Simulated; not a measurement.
Program: an electronic-structure code.

The input (input.yaml):

```yaml
crystal:
  periodic: [false, false, false]
  atoms:
    - { symbol: C, position_ang: [-0.270871, -0.609719, 1.553189] }
    - { symbol: C, position_ang: [-0.498673, -0.498359, 0.009147] }
    - { symbol: F, position_ang: [-0.973183, -1.700033, -0.481217] }
    - { symbol: F, position_ang: [0.877288, -0.393232, -0.600629] }
    - { symbol: S, position_ang: [-1.320318, 0.985721, -0.616315] }
    - { symbol: Al, position_ang: [0.625199, 1.165372, -1.589033] }
    - { symbol: H, position_ang: [0.290584, -1.522451, 1.795565] }
    - { symbol: H, position_ang: [-1.248486, -0.645198, 2.051546] }
    - { symbol: H, position_ang: [0.27868, 0.268322, 1.915616] }
    - { symbol: H, position_ang: [1.581681, 2.152458, -0.99667] }
    - { symbol: H, position_ang: [0.723499, 0.740021, -3.0206] }
basis:
  gaussian: { orbitals: STO-3G }
hamiltonian:
  xc: pbe0
  dispersion: d4
md:
  timestep: 0.25
  n_steps: 25
  ensemble: nvt_nose_hoover
  temperature: 700.0
  initial_velocities: maxwell_boltzmann
  seed: 930056
  nose_hoover: { tau: 300.0, chain_length: 3 }
  masses: [{ species: C, mass: 0.0 }]
```

Launched with:

```bash
$ dft run input.yaml --threads 1 --pin off --max-ram 2048MiB --backend cpu --events-out ev --progress --plain --runs-dir out
```

**Question.** What happens when this is run?

**Answer.** The input was rejected before any iteration.

```
Error: invalid value for `md.masses[].mass`: must be finite and > 0; got 0 u
```

Run time: the PBE0-D4/STO-3G dynamics run behind this (11 atoms in its input) lasted 0.02 s of wall time on one thread of AMD EPYC 9R45 (Zen 5). The host was shared with other jobs. The program was a development build.
